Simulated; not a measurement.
Reactions of `Cl[Si](Cl)(Cl)[TeH]`.

Program: an electronic-structure code. Geometries: PBE0-D4/def2-TZVP. ΔE: electronic, gas phase. CCSD(T)/CBS adds triple-zeta CCSD(T) − MP2 to the extrapolated MP2 energy (def2 sets, frozen cores). This one scheme is used for every species. DFT in def2-TZVPP. def2 core potentials past Kr. For Te outer-core shells are correlated without core-valence functions, which leaves a few kJ/mol of doubt a bond. Each species was taken in one conformer, which may not be the lowest.

```
                                                                             reaction  ωB97X-V (kJ/mol)  HF/CBS(def2) (kJ/mol)
    `Cl[Si](Cl)(Cl)[TeH]` + `O[SiH2][SiH3]` → `O[SiH]([SiH3])[TeH]` + `Cl[SiH](Cl)Cl`               -20                    -25
`Cl[Si](Cl)(Cl)[TeH]` + `[SiH3]N[SiH2]Cl` → `Cl[SiH2]N[Si](Cl)(Cl)Cl` + `[SiH3][TeH]`               -26                    -28
                             `Cl[Si](Cl)(Cl)[TeH]` + BH₃ → `B[TeH]` + `Cl[SiH](Cl)Cl`               -29                    -31
          `Cl[Si](Cl)(Cl)[TeH]` + `C[SiH](N)S` → `C[SiH](N)[TeH]` + `S[Si](Cl)(Cl)Cl`                -1                     -2
                               `Cl[Si](Cl)(Cl)[TeH]` + H₂O → `O[Si](Cl)(Cl)Cl` + H₂Te               -58                    -82
                         `Cl[Si](Cl)(Cl)[TeH]` + `CNC` → `CNC[TeH]` + `Cl[SiH](Cl)Cl`                89                     82
                               `Cl[Si](Cl)(Cl)[TeH]` + H₂S → `S[Si](Cl)(Cl)Cl` + H₂Te                -6                     -9
                       `Cl[Si](Cl)(Cl)[TeH]` + `C#CS` → `SC#C[TeH]` + `Cl[SiH](Cl)Cl`                68                     58
                               `Cl[Si](Cl)(Cl)[TeH]` + NH₃ → `N[Si](Cl)(Cl)Cl` + H₂Te               -19                    -37
                 `Cl[Si](Cl)(Cl)[TeH]` + `FC(F)F` → `FC(F)(F)[TeH]` + `Cl[SiH](Cl)Cl`               112                    120
```

(1) Give the CCSD(T)/CBS values in the same order. (Estimate.)

Largest T1 diagnostic: 0.015, for `B[TeH]`.

Answers

(1) The program gave: -21, -22, -31, 0, -46, 88, 1, 72, -9, 120 kJ/mol.

Wall times of runs on species here (3 to 11 atoms): PBE0-D4/def2-TZVPP single point (24 runs), 0.2 to 6 s each on 2 to 4 threads, plus one NVIDIA H100 GPU for one of the runs; wB97X-V/def2-TZVPP single point (24 runs), 0.45 to 13 s each on 2 to 4 threads, plus one NVIDIA H100 GPU for one of the runs; CCSD(T)/def2-TZVPP single point (24 runs), 0.3 s to 3.4 min each on 2 to 4 threads, plus one NVIDIA H100 GPU for 2 of the runs; PBE0-D4/def2-TZVP vibrational analysis (21 runs), 0.8 s to 2.7 min each on 2 to 4 threads. They ran on various AMD EPYC and Arm Neoverse processors (where recorded). Some hosts and some GPUs were shared with other jobs. The program was a development build.
